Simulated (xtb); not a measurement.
Input for xtb:
```
$ xtb mol.xyz --gfn 2 --alpb thf --json

# file mol.xyz
5

C     -0.01148162     0.02136311    -1.19190098
C      0.00092956    -0.00172957     0.09649676
H      0.00249612     0.94826436    -1.73006124
H     -0.03614064    -0.88566416    -1.76255958
O      0.01211961    -0.02255018     1.25813077
```

### Question
What does this run give for the HOMO-LUMO gap, dipole moment, partial charges in atom order, total energy?

### Answer

```
Property                                                              Result
-----------------------------  ---------------------------------------------
HOMO-LUMO gap                                                        3.69 eV
dipole moment                                                         2.54 D
partial charges in atom order  C1 -0.23, C2 0.25, H3 0.13, H4 0.13, O5 -0.28
total energy                                                    -9.323756 Ha
```
